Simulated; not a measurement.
A set of 12 reactions (ligand exchange), with CCSD(T)/CBS values in kJ/mol:

| reaction | ΔE |
| --- | --- |
| `F[SiH](F)[AlH2]` + `C=C=N` → `C=C=N[SiH](F)F` + `[AlH3]` | -92.6 |
| `O[SiH2][SiH2]P` + `OCS` → `O[SiH2]OCS` + `[SiH3]P` | -127.2 |
| `F[SiH2][SbH2]` + `O=CO` → `O=CO[SiH2]F` + `[SbH3]` | -66.1 |
| `[CH3][Al]([SiH3])[Br]` + `OBCl` → `[SiH3]OBCl` + `[CH3][AlH][Br]` | -75.4 |
| `O[Si](Cl)(Cl)O[SiH3]` + `NB(N)O` → `NB(N)O[SiH3]` + `O[Si](O)(Cl)Cl` | 10.9 |
| `[SiH3][Te]CCl` + `BCO` → `BCO[SiH3]` + `ClC[TeH]` | -24.6 |
| `F[SiH2][CH](F)[SnH3]` + HCl → `[Cl][SnH3]` + `FC[SiH2]F` | -113.5 |
| `O=C=[N][In]([F])[F]` + `OCC(F)(F)F` → `[F][In]([F])[O]CC(F)(F)F` + `N=C=O` | 18.6 |
| `CB[SiH](O)[SiH3]` + `CC(N)N` → `CC(N)N[SiH3]` + `CB[SiH2]O` | -42.9 |
| `B[SiH2][SiH2][SiH2]Cl` + `CCO` → `B[SiH2]OCC` + `[SiH3][SiH2]Cl` | -49.8 |
| `C[Se][SiH2]Cl` + `CCN` → `CCN[SiH2]Cl` + `C[SeH]` | -0.7 |
| `O=C1OC1[SiH3]` + `[OH][Cd][O][SiH3]` → `[SiH3][O][Cd][O][SiH3]` + `O=C1CO1` | -109.3 |

Calculated with an electronic-structure code (gas phase, PBE0-D4/def2-TZVP geometries, no zero-point term in ΔE). CCSD(T)/CBS is the MP2 limit (def2-TZVPP, def2-QZVPP) plus CCSD(T) − MP2 in def2-TZVPP, frozen cores. This one scheme is used for every species. DFT in def2-TZVPP. B3LYP here is the variant with VWN-RPA as its local correlation; programs differ in this. def2 core potentials past Kr. For Br, Cd, In, Sb, Se, Sn, Te outer-core shells are correlated without core-valence functions, which leaves a few kJ/mol of doubt a bond. Scalar relativity is left out up to krypton. Each species was taken in one conformer, which may not be the lowest. Close contacts that the SMILES don't draw, and that count in the energies: O···B 1.68 Å in `BCO`; F···In 2.52 Å in `[F][In]([F])[O]CC(F)(F)F`; Cl···B 2.10 Å in `B[SiH2][SiH2][SiH2]Cl`.

Problem. Give the mean, mean absolute and largest difference (level minus CCSD(T)/CBS, kJ/mol) for: r2SCAN-D4, PBE0-D4, B3LYP-D4, ωB97X-V, PBE, r2SCAN, B3LYP, HF/def2-TZVPP, SCS-MP2/def2-TZVPP, CCSD(T)/def2-TZVPP, HF/def2-QZVPP, MP2/def2-QZVPP, HF/CBS(def2), MP2/CBS(def2). (Estimate.)

Solution. The calculation gave: 
```csv
level,mean,mean absolute,largest
r2SCAN-D4,2.2,4.4,12.6
PBE0-D4,10.3,11.2,28.9
B3LYP-D4,-2.0,2.2,-10.6
ωB97X-V,-1.6,2.7,-5.9
PBE,14.9,16.1,32.1
r2SCAN,2.1,4.4,10.8
B3LYP,-3.4,5.6,-19.9
HF/def2-TZVPP,-23.2,28.1,-83.0
SCS-MP2/def2-TZVPP,-7.3,8.8,-18.2
CCSD(T)/def2-TZVPP,-1.2,3.0,-7.4
HF/def2-QZVPP,-24.5,29.3,-85.4
MP2/def2-QZVPP,-2.7,4.6,-13.2
HF/CBS(def2),-24.7,29.5,-85.7
MP2/CBS(def2),-1.8,4.8,-12.4
```

The largest T1 diagnostic in the set is 0.018, for `N=C=O` (customary mark 0.02).

CCSD(T)/CBS is a level of theory with its own doubt, and the functionals carry their triple-zeta basis error, so these figures describe this set and don't rank the functionals.

Wall times of runs on species here (2 to 15 atoms): PBE0-D4/def2-TZVPP single point (48 runs), 0.2 to 7.5 s each on 2 to 4 threads, plus one NVIDIA H100 GPU for 3 of the runs; wB97X-V/def2-TZVPP single point (48 runs), 0.6 to 17 s each on 2 to 4 threads, plus one NVIDIA H100 GPU for 3 of the runs; CCSD(T)/def2-QZVPP single point (10 runs), 0.95 s to 8 min each on 2 to 4 threads, plus one NVIDIA H100 GPU for 3 of the runs; PBE0-D4/def2-TZVP vibrational analysis (41 runs), 1.5 s to 4.8 min each on 2 to 4 threads, plus one NVIDIA H100 GPU for 2 of the runs. They ran on various AMD EPYC, Arm Neoverse and Intel Xeon processors (where recorded). Some hosts and some GPUs were shared with other jobs. The program was a development build.
